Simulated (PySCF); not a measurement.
Molecule: `C[O+](C)[AlH2-][Cl]`, C2H8AlClO.

Atoms are numbered as in `[CH3:1][O+:2]([CH3:3])[AlH2-:4][Cl:5]`; H(Xn) means a hydrogen on atom n.

Spin–spin couplings on one PBE0-D3(BJ)/def2-SVP geometry, PySCF 2.14, gas phase, non-relativistic, equivalent pairs averaged (without the spin–dipole term); isotopes 27Al, 1H, 13C, 17O; basis pcJ-1.

Q: How do the couplings (Hz) change with the functional? Times are CPU seconds on 1 thread of an Arm Neoverse V1, shared host.

A: 
| functional | functions | 1J(Al4,H(Al4)) | 1J(C1,H(C1)) | 1J(C1,O2) | 2J(H(Al4),H(Al4)) | 2J(H(C1),H(C1)) | 2J(O2,H(Al4)) | 2J(C1,C3) | core-s |
| --- | --- | --- | --- | --- | --- | --- | --- | --- | --- |
| HF | 223 | 356.7 | 186.9 | -2.5 | 30.1 | -25.2 | -10.8 | -3.1 | 38 |
| LDA | 223 | 288.1 | 116.8 | 20.7 | 25.5 | -6.8 | -12.0 | -0.2 | 22 |
| PBE | 223 | 309.4 | 140.6 | 19.9 | 28.2 | -9.7 | -12.5 | -0.7 | 27 |
| KT2 | 223 | 357.4 | 149.1 | 22.3 | 39.2 | -13.6 | -14.5 | -1.3 | 29 |
| PBE0 | 223 | 313.8 | 145.7 | 15.5 | 27.5 | -11.8 | -11.8 | -1.0 | 40 |
| B97-2 | 223 | 325.7 | 139.7 | 14.0 | 27.4 | -10.1 | -11.7 | -0.7 | 38 |
| BHandHLYP | 223 | 348.0 | 166.2 | 10.0 | 34.7 | -14.2 | -12.9 | -1.3 | 53 |
| CAM-B3LYP | 223 | 333.9 | 151.9 | 14.3 | 33.5 | -11.6 | -12.7 | -0.7 | 65 |
